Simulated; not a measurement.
Species: W2+. Configuration: [Xe] 4f14 5d4. All-electron calculation, Dirac Kohn-Sham, PBE, spin-unpolarised, spherical densities, point nucleus; open shells are shared between the two j in proportion to 2j + 1. Program: a radial shooting solver on a logarithmic mesh with Libxc functionals.

Normalised radial functions P(r) = r R(r) (large component), r in bohr:

```
   r/bohr * 5s1/2, o 5p1/2, + 4f7/2 (the largest magnitude, 1.28, reaches the edge; | marks zero, & curves that meet)
 0.002522                             &  *
 0.003364                             +o *
 0.004486                             +o  *
 0.006032                             +o  *
 0.008045                             + o *
  0.01082                             + o *
  0.01443                             +  &
  0.01924                             +*  o
  0.02587                           * +    o
   0.0345                         *   +     o
  0.04639                       *     +    o
  0.06187                        *    |+o
  0.08252                           o*| +
   0.1109                       o     |    &
    0.148                     o       |        &
   0.1974                          o  |    *        +
   0.2653                       *     |     o              +
   0.3539                *            |           o             +
   0.4758                       *     |     o                    +
   0.6346                     o       |          *           +
   0.8464         o                   |                +     *
    1.138       o                     |         +           *
    1.518             o               |    +       *
    2.024                      o      | +  *
    2.722                           o |&
     3.63                             &
    4.881                             &
     6.51                             &
```

5s1/2: eigenvalue -94.953 eV, 4 radial nodes at r = 0.0218, 0.0872, 0.227, 0.532 bohr, <r> = 1.07 bohr, 90 % of the charge inside 1.54 bohr. 5p1/2: eigenvalue -66.354 eV, 3 radial nodes at r = 0.0736, 0.218, 0.544 bohr, <r> = 1.18 bohr, 90 % of the charge inside 1.72 bohr. 4f7/2: eigenvalue -48.193 eV, 0 radial nodes, <r> = 0.613 bohr, 90 % of the charge inside 1.02 bohr.

Time and hardware: the calculation behind this took 0.26 s of wall time on one thread (processor not recorded).
